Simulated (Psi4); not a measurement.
The Psi4 input:
```
memory 2 GB

molecule mol {
0 2
  C    -2.150676    0.743504    0.151588
  C    -1.059862    0.084257   -0.575047
  C    -0.611038   -1.281564    0.062433
  O     0.719859   -1.053799    0.455595
  C     1.120418    0.184450    0.105027
  O     2.200973    0.621093    0.316026
  O     0.137886    0.850479   -0.515300
  H    -1.923801    1.400522    0.966900
  H    -3.167631    0.573783   -0.135743
  H    -1.319826   -0.061935   -1.631342
  H    -1.209323   -1.534382    0.942044
  H    -0.642221   -2.104057   -0.656431
}

set basis sto-3g
set reference uhf

energy('ccsd(t)')
print_variables()
```

**Question.** What is the computed total energy (CCSD(T)/STO-3G (Psi4))?

**Answer.** -374.4236 Eh

**Question.** What SCF-reference <S^2> does CCSD(T)/STO-3G give?

**Answer.** 0.765

**Question.** Give the MP2 correlation energy at the level CCSD(T)/STO-3G.

**Answer.** -0.3193 Eh

**Question.** Estimate the coupled-cluster correlation energy (without the perturbative part) that CCSD(T)/STO-3G returns for this input.

**Answer.** -0.3854 Eh

These values belong to the state on which the SCF converged, which isn't shown to be the lowest.
